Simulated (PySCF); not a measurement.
# Vertical ionisation of several complexes

Computed with PySCF 2.14.0, TPSS, def2-SVP on the ligands and scalar-relativistic core potentials on the metal (def2; Stuttgart 1997 for actinides; CRENBL for Ra), no spin-orbit coupling, vacuum. One electron is taken off at the relaxed geometry; the lower of the one or two spin states computed is given. Charges are Mulliken's.

| compound | state | point group | M–first ligand (Å) | ionisation energy (eV) | −ε(HOMO) (eV) | state after | change of charge on M (e) | spin on M after (e) |
| --- | --- | --- | --- | --- | --- | --- | --- | --- |
| Tl(CH3)2(OH) | singlet | C1 | 2.218 | 8.75 | 5.40 | doublet | 0.19 | 0.05 |
| ReH6 | doublet | C3v | 1.665 | 7.77 | 4.78 | singlet | 0.21 | 0.00 |
| Ra(HCOO)2 | singlet | D2d | 2.710 | 8.34 | 5.71 | doublet | 0.21 | 0.02 |
| Ta(O2)2 | doublet | D2 | 1.953 | 8.61 | 5.72 | singlet | 0.60 | 0.00 |

Q: What follows for compound WO2F2, state singlet, point group C2v, M–first ligand (Å) 1.716?

A: ionisation energy (eV): 11.75, −ε(HOMO) (eV): 8.15, state after: doublet, change of charge on M (e): 0.27, spin on M after (e): -0.18.

One start shape was tried for each compound. Distances are means of the shortest metal–ligand contacts. Open shells may have lower solutions than those found. Not shown here to be minima: Tl(CH3)2(OH), ReH6, Ra(HCOO)2, WO2F2, Ta(O2)2.

Run times: 15 timed runs behind this (inputs of 5 to 11 atoms) needed 1.2 s to 2.4 min of wall time each (median 23 s), on 2 to 4 threads of various Arm Neoverse and Intel Xeon processors. The hosts were shared with other jobs.
